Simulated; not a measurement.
Input for the program:
Input:
```yaml
crystal:
  periodic: [false, false, false]
  atoms:
    - {symbol: Te, position_ang: [-0.06824556, -0.05189516, 0.73922318]}
    - {symbol: Cl, position_ang: [1.14915592, 1.35509134, -1.20072069]}
    - {symbol: Cl, position_ang: [-0.94040481, -1.19635319, -1.06043255]}
basis:
  gaussian:
    orbitals: def2-SVP
hamiltonian:
  xc: cam_b3lyp
magnetization: {spin_polarized: true, initial_magnetization: 2}
accuracy: high
```

**Question.** Predict the <S^2> from the program with CAM-B3LYP/def2-SVP.

**Answer.** 2.011

**Question.** Give the total energy at the level CAM-B3LYP/def2-SVP.

**Answer.** -1188.1099 Eh. This is the triplet that the input sets, at a geometry with unequal Te–Cl bonds; the ground state of TeCl2 is a singlet.

**Question.** Predict the number of basis functions from CAM-B3LYP/def2-SVP.

**Answer.** 62
